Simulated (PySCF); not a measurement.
Electron correlation in Ac(61+) (actinium, charge +61)

Starting occupation: [Ar] 3d10. Calculation: PySCF 2.14, in an even-tempered Gaussian basis (17 s from 6.8 bohr⁻², ratio 2.6; 15 p from 8.8 bohr⁻², ratio 2.6; 10 d from 8.8 bohr⁻², ratio 2.6; 5 f from 9 bohr⁻², ratio 2.8); X2C-1e with screened-nucleus spin-orbit coupling, Gaussian nucleus. Frozen: [Ar]; 10 electrons correlated; the 96 highest virtual spinors left out.

MP2 pair energies summed by pair of shells (mhartree):

| pair | energy | share (%) |
| --- | --- | --- |
| 3d3/2-3d5/2 | -190.84 | 49.6 |
| 3d5/2-3d5/2 | -135.36 | 35.2 |
| 3d3/2-3d3/2 | -58.67 | 15.2 |

Total MP2 correlation energy: -384.87 mhartree.

The virtual space was cut to 70 spinors, which keep -380.40 of the -384.87 mhartree of MP2 correlation.

```csv
level,correlation energy (mhartree)
CCSD,-377.59
(T),-0.10
CCSD(T),-377.69
```

Diagnostics: T1 = 3.2e-05, largest double amplitude 0.003.

Cost of the coupled-cluster step: 85 s of wall time on 1 thread of Neoverse-V1 (shared host), for 10 occupied and 70 virtual spinors.

At this charge the one-electron X2C treatment keeps the bare 1/r₁₂, with no two-electron picture change or Breit term. The effect here is smaller than on the frozen 1s shell.
